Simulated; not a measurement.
Results of a calculation; reference values are marked as such.
All-electron atom: Sr III in [Ar] 3d10 4s1 4p6 4f1 (not the ground configuration). Level of theory: scalar-relativistic Kohn-Sham, TASK exchange with Perdew-Wang LDA correlation, spin-unpolarised, spherical densities, finite nucleus; meta-GGA in the generalised Kohn-Sham scheme; Fermi nuclear charge, rms radius 4.224 fm (a radial shooting solver on a logarithmic mesh with Libxc functionals).

Unscreened Slater integrals over Kohn-Sham orbitals (cm^-1).

F0(4f,4f): 30250
F2(4f,4f): 17037
F4(4f,4f): 11456
F6(4f,4f): 8509.2
F0(4f,4p): 37708
F2(4f,4p): 4226.9
G2(4f,4p): 935.09
G4(4f,4p): 603.97
F0(4f,4s): 37743
G3(4f,4s): 523.82
F0(4f,3d): 37815
F2(4f,3d): 591.19
F4(4f,3d): 62.914
G1(4f,3d): 47.412
G3(4f,3d): 26.570
G5(4f,3d): 18.039
F0(4p,4p): 133410
F2(4p,4p): 70760
F0(4p,4s): 140130
G1(4p,4s): 95210
F0(4p,3d): 172380
F2(4p,3d): 38566
G1(4p,3d): 12746
G3(4p,3d): 12053
F0(4s,4s): 148210
F0(4s,3d): 188750
G2(4s,3d): 15785
F0(3d,3d): 404030
F2(3d,3d): 196460
F4(3d,3d): 124270

Derived for the open shells (J is the average intra-shell exchange parameter used in DFT+U). 4f: F4/F2 = 0.672, F6/F2 = 0.499, J = (286 F2 + 195 F4 + 250 F6)/6435 = 1435 cm^-1.

Timing: the run behind this took 0.17 s of wall time on one thread (processor not recorded).
